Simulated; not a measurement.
Input:
A basis named .json is the Basis Set Exchange file of that set.

Input:
```yaml
crystal:
  periodic: [false, false, false]
  atoms:
    - {symbol: Al, position_ang: [-0.00000000, -0.00000000, -0.62737388]}
    - {symbol: N, position_ang: [0.00000000, 0.00000000, 1.16512291]}
basis:
  gaussian:
    orbitals: aug-cc-pV_D+d_Z.json
magnetization: {spin_polarized: true, initial_magnetization: 2}
correlation: {method: ccsd_t, electrons: outside_noble_gas}
output: {forces: true}
```

Question: What final total energy does it print?

Answer: -296.48060 Eh (CCSD(T)/aug-cc-pV(D+d)Z). The basis has 55 functions. This is triplet AlN on an unrestricted Hartree–Fock reference that is a saddle point in orbital space (-296.28222 Eh), not the lowest solution found (-296.29832 Eh); on that lowest one, CCSD(T) gives -296.47828 Eh. The T1 diagnostic of the reference used is large, 0.060, so the single-reference result calls for caution.
